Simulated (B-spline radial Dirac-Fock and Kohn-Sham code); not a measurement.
# Compton profile of Hs³⁰⁺

System: hassium as Hs³⁰⁺ in the configuration [Xe] 4f14 5d10 (predicted ground configuration).

The run's input, task.json:

```json
{"items": [{
  "Z": 108,
  "q": 30,
  "cfg": [[1, 0, 2], [2, 0, 2], [2, 1, 6], [3, 0, 2], [3, 1, 6], [3, 2, 10], [4, 0, 2], [4, 1, 6], [4, 2, 10], [4, 3, 14], [5, 0, 2], [5, 1, 6], [5, 2, 10]],
  "A": 269,
  "rrms": 5.9666,
  "do": ["scatter"],
  "s": [0.0, 0.04, 0.05, 0.06, 0.07, 0.09, 0.12, 0.15, 0.19, 0.24, 0.3, 0.38, 0.47, 0.6, 0.75, 0.95, 1.2, 1.51, 1.91, 2.4, 3.03, 3.82, 4.82],
  "pz": [0, 0.1, 0.13, 0.18, 0.24, 0.32, 0.43, 0.58, 0.78, 1.0, 1.4, 1.9, 2.5, 3.4, 4.5, 6.0, 8.1, 11.0, 14.0, 19.0, 26.0],
  "hv_scatter": [1000, 2000, 8047.8, 10000, 20000, 200000, 500000, 1000000]
}]}
```

Command: `python xray_run.py task.json out`

Calculated with an atomic code on a B-spline grid, using the impulse approximation on Dirac-Fock densities. pz is in atomic units of momentum; subshell profiles are per electron, for a selection of subshells; open shells are spread over both j values by their weights.

```tsv
pz	J total	J 1s1/2	J 4d3/2	J 5p3/2	J 5d5/2
2.5	3.561	0.00559	0.0451	0.0904	0.0879
3.4	3.177	0.00559	0.0448	0.0614	0.0757
4.5	2.640	0.00558	0.0439	0.0302	0.0508
6	2.055	0.00557	0.0405	0.0134	0.0204
8.1	1.589	0.00554	0.0314	0.0119	0.00706
11	1.128	0.00549	0.0164	0.00536	0.00612
14	0.7664	0.00542	0.00646	0.00174	0.00306
19	0.4383	0.00527	0.00218	0.00138	0.000682
26	0.2323	0.00501	0.00195	0.000466	0.000540
```

Task: What is the peak value J(0), and which subshell contributes most to it?

Result: J(0) = 3.972. The 5d5/2 subshell gives the largest part, 14 %.

Mean momentum ⟨p⟩ by subshell (a.u.): 1s1/2 159, 2s1/2 56.1, 2p1/2 71.7, 2p3/2 50.1, 3s1/2 26.6, 3p1/2 31.6, 3p3/2 25.2, 3d3/2 30.2, 3d5/2 28.6, 4s1/2 14.4, 4p1/2 16.3, 4p3/2 13.7, 4d3/2 15.5, 4d5/2 14.9, 4f5/2 16.6, 4f7/2 16.3, 5s1/2 8.03, 5p1/2 8.75, 5p3/2 7.71, 5d3/2 8.31, 5d5/2 8.04.
